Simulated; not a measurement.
Results of a calculation; reference values are marked as such.
Valence configurations of Fr (all share [Rn]). Level of theory: Dirac Kohn-Sham, PBE, spin-unpolarised, spherical densities, point nucleus; open shells fill j = l - 1/2 first (a radial shooting solver on a logarithmic mesh with Libxc functionals). Energies are relative to 7s1; eigenvalues in eV.

[
 {"valence": "7s1", "E (eV)": "0.000", "e(5f5/2)": "-", "e(6d3/2)": "-", "e(7p1/2)": "-", "e(7s1/2)": "-2.172"},
 {"valence": "6d0.5 7s0.5", "E (eV)": "0.945", "e(5f5/2)": "-", "e(6d3/2)": "-0.448", "e(7p1/2)": "-", "e(7s1/2)": "-2.329"},
 {"valence": "7p1", "E (eV)": "1.442", "e(5f5/2)": "-", "e(6d3/2)": "-", "e(7p1/2)": "-1.320", "e(7s1/2)": "-"},
 {"valence": "6d1", "E (eV)": "1.880", "e(5f5/2)": "-", "e(6d3/2)": "-0.601", "e(7p1/2)": "-", "e(7s1/2)": "-"},
 {"valence": "5f1", "E (eV)": "3.119", "e(5f5/2)": "-0.432", "e(6d3/2)": "-", "e(7p1/2)": "-", "e(7s1/2)": "-"}
]

NIST lists [Rn] 7s1 as the ground configuration; this level of theory agrees among the configurations tried. The energies are those of spherical spin-averaged densities, not of single terms.

Time and hardware: 5 timed runs behind this took 0.23 to 0.27 s of wall time each (median 0.25 s), on one thread (processor not recorded).
